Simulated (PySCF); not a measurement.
Input of a run (PBE0-D3(BJ)/def2-SVP geometry optimisation, gas phase (PySCF 2.14.0)), started from GFN2-xTB:
```
{"job": {"xc": "PBE0", "basis": "def2-SVP", "d3": "d3bj", "grid": 2, "kind": "geom"}, "charge": 0, "multiplicity": 1}
C      1.489443     1.948590    -0.253319
C      1.315830     0.666680     0.026156
C      2.259136    -0.387876    -0.469668
C      0.165898     0.182599     0.864822
C     -0.849182    -0.661300     0.076799
C     -1.943760    -1.168316     1.012639
C     -1.455499     0.151382    -1.063361
H      0.812093     2.705998     0.103307
H      2.316847     2.295385    -0.849869
H      1.758017    -1.044785    -1.180011
H      3.116944     0.060369    -0.964257
H      2.612115    -1.002179     0.357967
H     -0.354381     1.039302     1.297972
H      0.558790    -0.423694     1.686169
H     -0.331791    -1.528548    -0.346461
H     -1.518532    -1.766531     1.815869
H     -2.655324    -1.785086     0.467960
H     -2.482485    -0.332639     1.454765
H     -2.164296    -0.452169    -1.626331
H     -1.978856     1.020357    -0.669975
H     -0.679926     0.499407    -1.741641
```

Output (energies in Eh, forces in Eh/bohr):
```
step   0  E = -274.63809119  max force = 0.014750
step   1  E = -274.64047049  max force = 0.002445
step   2  E = -274.64050835  max force = 0.000396
step   3  E = -274.64051944  max force = 0.000578
step   4  E = -274.64053394  max force = 0.000947
step   5  E = -274.64054777  max force = 0.000700
step   6  E = -274.64055194  max force = 0.000294
optimisation converged
```

Summarise the run.

The energy falls by 0.067 eV over 7 energy and gradient evaluations, the largest force component goes from 0.0147 to 2.9e-04 Eh/bohr, and the atoms move by 0.096 Å rms after alignment. Among the bonds, C1–H8 and C1–H9 change most and about equally (+0.017 Å). Bonds longer at the end by more than 0.005 Å: 15 of 20; shorter: 0. The energy never rose by more than 1e-6 Eh on the way. The first step brought 97 % of the lowering.

What are the final bond lengths?

C1=C2 1.338 Å, C2–C3 1.500 Å, C2–C4 1.505 Å, C4–C5 1.536 Å, C5–C6 1.524 Å, C5–C7 1.523 Å, C1–H8 1.094 Å, C1–H9 1.094 Å, C3–H10 1.103 Å, C3–H11 1.099 Å, C3–H12 1.103 Å, C4–H13 1.103 Å, C4–H14 1.106 Å, C5–H15 1.106 Å, C6–H16 1.101 Å, C6–H17 1.101 Å, C6–H18 1.103 Å, C7–H19 1.101 Å, C7–H20 1.103 Å, C7–H21 1.101 Å. Numbering counts from 1 in the input's order; the species is `C=C(C)CC(C)C` (2,4-dimethyl-1-pentene).

The run used 168 basis functions and 48 SCF cycles in all. Time: 45 s wall; peak memory 0.78 GiB. Hardware: AMD EPYC 9R45, one thread, shared host with 96 logical CPUs at a one-minute load of 6.5.

No PBE0-D3(BJ)/def2-SVP frequencies stand behind this structure, so it isn't proved a minimum. One conformer, not necessarily the lowest.

Conformer computed: `[CH2:1]=[C:2]([CH3:3])[CH2:4][CH:5]([CH3:6])[CH3:7]`: C1–C2–C4–C5 119°, C2–C4–C5–C6 177°.
